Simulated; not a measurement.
Highest harmonic wavenumber: PBE against PBE0 for 8 heavy main-group (beyond krypton) species (cm⁻¹; each level at its own relaxed geometries; where no basis is named, def2-TZVP with def2 ECPs; DFT functionals carry a dispersion term only where D3 is named).

```tsv
species	quantity	PBE	PBE0	PBE − PBE0
[InCl2]+, singlet	highest mode	479	503	-24
[SbI2]+, singlet	highest mode	223	238	-15
SbI3, singlet	highest mode	185	198	-12
[SbCl4]+, singlet	highest mode	419	448	-30
SiI2, singlet	highest mode	333	348	-15
SbBr3, singlet	highest mode	242	258	-16
TeCl4, singlet	highest mode	357	390	-34
[TeF3]+, singlet	highest mode	707	766	-59
```

Over these rows PBE lies above PBE0 in 0 and below it in 8. Mean signed difference -25.5 cm⁻¹ (median -19.8), mean absolute 25.5 cm⁻¹. Range: -59 ([TeF3]+, singlet) to -12 (SbI3, singlet); nearest: SbI3, singlet.

Modes are matched by rank, not by symmetry. PBE0 is itself an approximate functional, so these are differences between two approximations. How the rows were picked: each rests on the lowest structure that PBE0 found for a species, here main-group singlets alone with hydrogen on one element at most, and only if it has the bonds drawn (isomer and cluster sets apart). 37 such values of this class stand on points that pass the checks (modes over 15 cm⁻¹, clear bonding, no singlet with degenerate open orbitals and, where defined, T1 under 0.022 for singlets or 0.03 for open shells and <S²> within 0.1 of the pure value); species with a large T1 in CCSD(T) are not taken. For 37 of them PBE reaches like points (same bonds, angles within 12°, torsions within 30°, angle sums at three-coordinate atoms within 8°) that pass too. These 8, one a species, are a random draw from those not tabulated elsewhere. Differences are taken before rounding.

[InCl2]+, singlet, [SbI2]+, singlet, [SbCl4]+, singlet, SbBr3, singlet, TeCl4, singlet: Spin–orbit coupling is left out, which matters for heavy atoms.
